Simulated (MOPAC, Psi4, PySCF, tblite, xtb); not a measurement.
Dimer HCl ··· C6F6 (SMILES Cl and Fc1c(F)c(F)c(F)c(F)c1F) at R = 5.54 Å between the centres of mass, closest contact 2.95 Å (a random orientation, not optimised). Geometry in Å and degrees:

```
C
F 1 1.3314
C 1 1.3882 2 119.95
F 3 1.3313 1 119.94 2 0.00
C 3 1.3883 4 120.03 1 -180.00
F 5 1.3313 3 119.99 4 -0.01
C 5 1.3883 6 120.02 3 180.00
F 7 1.3314 5 120.05 6 0.01
C 7 1.3882 8 119.95 5 180.00
F 9 1.3313 7 119.96 8 0.00
C 9 1.3883 10 120.01 7 180.00
F 11 1.3313 9 120.00 10 0.01
H 2 2.9483 1 128.91 3 163.50
Cl 13 1.2820 2 96.27 1 -108.57
```

- GFN2-xTB (tblite)
- SAPT0/jun-cc-pVDZ, frozen core (Psi4)
- PM6, restricted, heats of formation (MOPAC)
- PM7, restricted, heats of formation (MOPAC)
- GFN1-xTB (xtb)
- RKS-B3LYP/6-31G* = restricted B3LYP/6-31G*, spherical d, no counterpoise correction in PySCF
- RKS-BP86/6-31G* = restricted BP86/6-31G*, spherical d, no counterpoise correction run with PySCF 2.14.0
- RKS-B3LYP/6-311+G** = PySCF with restricted B3LYP/6-311+G**, spherical d, no counterpoise correction
- RHF/STO-3G = restricted Hartree-Fock/STO-3G, no counterpoise correction run with PySCF 2.14.0

Q: What interaction energy does each level give?

A: 
```tsv
method	E_int / kcal/mol
PM7	-2.06
GFN2-xTB	-1.05
GFN1-xTB	-1.01
RKS-B3LYP/6-31G*	-0.76
SAPT0/jun-cc-pVDZ	-0.51
RHF/STO-3G	-0.26
RKS-B3LYP/6-311+G**	-0.26
PM6	-0.20
RKS-BP86/6-31G*	-0.09
```
